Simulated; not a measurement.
Task: Fm2.625+, configuration [Xe] 4f14 5d10 5f12 6s1.375 6p6 (fractional occupations, a model configuration). Calculated with a radial shooting solver on a logarithmic mesh with Libxc functionals: scalar-relativistic Kohn-Sham, PBEsol, spin-unpolarised, spherical densities, point nucleus. Some entries of the table are withheld. Estimate them.

orbital   occ.  eigenvalue (hartree)  <r> (bohr)
1s           2             -5254.175     0.01196
2s           2             -1015.917     0.05021
2p           6             -814.5401     0.04812
3s           2             -263.7172         (1)
3p           6             -208.9534      0.1364
3d          10             -167.9287      0.1247
4s           2             -70.92194         (2)
4p           6             -53.12633      0.3048
4d          10             -37.50053      0.3150
4f          14             -21.69162      0.3047
5s           2             -16.94710      0.5659
5p           6             -11.24265      0.6433
5d          10              -5.89411         (3)
6s       1.375                   (4)         (5)
6p           6              -1.76338       1.567
5f          12              -1.05349         (6)

Result: 
(1) 3s <r> (bohr): 0.1299
(2) 4s <r> (bohr): 0.2791
(3) 5d <r> (bohr): 0.7434
(4) 6s eigenvalue (hartree): -3.08294
(5) 6s <r> (bohr): 1.243
(6) 5f <r> (bohr): 1.083

Time and hardware: the calculation behind this took 0.27 s of wall time on one thread of Arm Neoverse N1. The host was shared, so the time is rough.
